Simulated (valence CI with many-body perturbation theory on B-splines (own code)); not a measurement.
## Hs²⁷⁺: what each term of the Hamiltonian does

Calculated by valence CI with perturbative core correlation (CI+MBPT): three valence electrons over a frozen Dirac-Fock core [Xe] 4f14 5d10, radial functions for each j: 8 s, 8 p, 9 d, 9 f, 6 g, 3 h, 2 i, with the one-electron correlation potential Σ1 (screened to all orders), the two-electron term Σ2, the three-electron term Σ3, Breit, model QED; selected single and double excitations, second order for the rest (own B-spline code, finite nucleus).

No measured spectrum was set against this ion. As an estimate, large intervals hold to a few tenths of a per cent, small ones and those within an open d or f shell to about a per cent. Core correlation moves these levels by up to 10000 cm⁻¹, and in measured spectra 5 to 20 % of such shifts remained as error; rates that hang on mixing are uncertain with them. The start configuration was taken from a lighter ion of the sequence.

Each rung adds one term. CI alone is the Dirac-Coulomb CI over the frozen core; QED comes last and gives the full result, which names the levels. Energies are above (5f5/2^3) J=9/2 on the same rung, in cm⁻¹. A blank means that the level has no clear partner on that rung.

Levels are named by their leading jj configuration (3d3/2^4 stands for four electrons in 3d with j = 3/2), which in mixed levels can hold well under half, so a name can repeat and another be missing. Letters in brackets count levels of one name in rising energy.

| Level | CI alone | + Σ1 | + Σ2 | + Σ3 | + Breit | Full |
| --- | --- | --- | --- | --- | --- | --- |
| (5f5/2^2 6s) J=7/2 | 5561 | 2858 | 11147 | 11431 | 16418 | 21858 |
| (5f5/2^3) J=3/2 | 24432 | 24494 | 23476 | 23698 | 23973 | 23978 |
| (5f5/2^2 6s) J=9/2 | 13389 | 10719 | 20050 | 20276 | 25152 | 30582 |
| (5f5/2^2 6s) J=3/2 | 20754 | 18138 | 26019 | 26290 | 31387 | 36837 |
| (5f5/2^3) J=5/2 |  |  | 35337 | 35498 | 37237 | 38042 |
| (5f5/2^2 6s) J=5/2 | 26880 | 24274 | 32728 | 32977 | 38025 | 43464 |
| (5f5/2^2 5f7/2) J=11/2 [a] | 44840 | 46019 | 46702 | 46758 | 45401 | 45598 |
| (5f5/2^2 5f7/2) J=9/2 [a] | 58994 | 60159 | 60690 | 60560 | 59336 | 59527 |
| (5f5/2^2 5f7/2) J=13/2 | 67427 | 68787 | 68440 | 68466 | 66750 | 66972 |
| (5f5/2^2 5f7/2) J=5/2 [a] | 67369 | 68585 | 68265 | 68314 | 67307 | 67320 |
| (5f5/2^2 5f7/2) J=3/2 [a] | 66802 | 68036 | 68124 | 68590 | 67585 | 67787 |
| (5f5/2^2 5f7/2) J=7/2 [a] | 69333 | 70547 | 70749 | 70616 | 69428 | 69632 |
| (5f5/2 6s^2) J=5/2 |  |  | 53327 | 53366 | 61621 | 71691 |
| (5f5/2 5f7/2 6s) J=11/2 [a] | 57886 | 56410 | 65964 | 66225 | 69751 | 75399 |
| (5f5/2 5f7/2 6s) J=9/2 [a] | 61138 | 59609 | 68961 | 69208 | 72872 | 78505 |
| (5f5/2^2 5f7/2) J=7/2 [b] | 78672 | 79280 | 79394 | 79504 | 78586 | 78915 |
| (5f5/2^2 5f7/2) J=15/2 | 81770 | 83148 | 81335 | 81369 | 79497 | 79715 |
| (5f5/2^2 6s) J=1/2 | 64651 | 62199 | 68931 | 69216 | 74371 | 79837 |
| (5f5/2 5f7/2 6s) J=7/2 [a] | 63352 | 61866 | 70925 | 71208 | 74952 | 80601 |
| (5f5/2^2 5f7/2) J=1/2 | 88074 | 89354 | 87968 | 88499 | 87478 | 87678 |
| (5f5/2^2 5f7/2) J=3/2 [b] | 88672 | 89931 | 88354 | 88675 | 87686 | 87886 |
| (5f5/2^2 5f7/2) J=5/2 [b] | 88719 | 89928 | 88360 | 88599 | 87752 | 88072 |
| (5f5/2 5f7/2 6s) J=9/2 [b] | 70413 | 68918 | 78817 | 79004 | 82602 | 88225 |
| (5f5/2^2 5f7/2) J=11/2 [b] | 90816 | 92150 | 90085 | 90392 | 88937 | 89149 |
| (5f5/2 5f7/2 6s) J=5/2 [a] | 72404 | 70865 | 79715 | 79950 | 83810 | 89431 |
| (5f5/2 5f7/2 6s) J=7/2 [b] | 74874 | 73398 | 83214 | 83428 | 87103 | 92730 |
| (5f5/2^2 5f7/2) J=9/2 [b] | 97090 | 98646 | 96792 | 96866 | 95334 | 95576 |
| (5f5/2 5f7/2 6s) J=13/2 | 84644 | 83466 | 91885 | 92142 | 95231 | 100919 |
| (5f5/2 5f7/2^2) J=13/2 [a] | 103176 | 105413 | 105854 | 105842 | 103247 | 103624 |
| (5f5/2 5f7/2 6s) J=3/2 [a] | 90946 | 89492 | 96659 | 96925 | 100859 | 106501 |
| (5f5/2 5f7/2 6s) J=5/2 [b] | 90180 | 88730 | 96873 | 97092 | 100888 | 106518 |

(1) How does the ionisation energy move along the ladder, and which term matters most?

## Answers

(1) CI alone 688.07, + Σ1 691.04, + Σ2 693.44, + Σ3 693.42, + Breit 693.32, + QED 693.41 eV. The largest step is Σ1, 2.97 eV.

A run of the calculation behind this took 2.9 min on one thread of Intel Xeon Platinum 8488C (Sapphire Rapids). The host was shared, so the time is rough.
